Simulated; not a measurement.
Isoelectronic series with 41 electrons, each ion in its NIST ground configuration. Calculated with a radial shooting solver on a logarithmic mesh with Libxc functionals: Dirac Kohn-Sham, BLYP, spin-unpolarised, spherical densities, point nucleus; open shells are shared between the two j in proportion to 2j + 1. Total energies (hartree) and mean radii <r> (bohr) (* marks an orbital that is empty in some or all of the ions):

ion,configuration,E (hartree),5s1/2*,4d5/2,4d3/2,4p3/2,4p1/2
Er27+,[Kr] 4d5,-12753.7286,0.8540,0.4982,0.4919,0.4945,0.4727
Lu30+,[Kr] 4d5,-14122.5066,0.7911,0.4634,0.4570,0.4627,0.4405
W33+,[Kr] 4d5,-15573.9768,0.7364,0.4333,0.4268,0.4347,0.4121
Ir36+,[Kr] 4d5,-17110.9609,0.6883,0.4069,0.4003,0.4098,0.3867
Hg39+,[Kr] 4d5,-18736.6430,0.6456,0.3836,0.3769,0.3876,0.3639
Bi42+,[Kr] 4d5,-20454.6319,0.6074,0.3628,0.3560,0.3675,0.3432
Rn45+,[Kr] 4d5,-22269.0389,0.5730,0.3442,0.3373,0.3494,0.3244
Ac48+,[Kr] 4d5,-24184.5763,0.5418,0.3274,0.3204,0.3329,0.3072
U51+,[Kr] 4d5,-26206.6838,0.5132,0.3122,0.3050,0.3178,0.2913
Am54+,[Kr] 4d5,-28341.6935,0.4870,0.2983,0.2909,0.3040,0.2766
Cf57+,[Kr] 4d5,-30597.0485,0.4628,0.2856,0.2781,0.2912,0.2629
Md60+,[Kr] 4d5,-32981.5974,0.4403,0.2739,0.2662,0.2794,0.2500
Rf63+,[Kr] 4d5,-35506.0011,0.4193,0.2631,0.2552,0.2684,0.2380
Bh66+,[Kr] 4d5,-38183.3084,0.3997,0.2531,0.2451,0.2583,0.2266

Run times: 14 timed runs behind this took 0.11 s of wall time each, on one thread (processor not recorded).
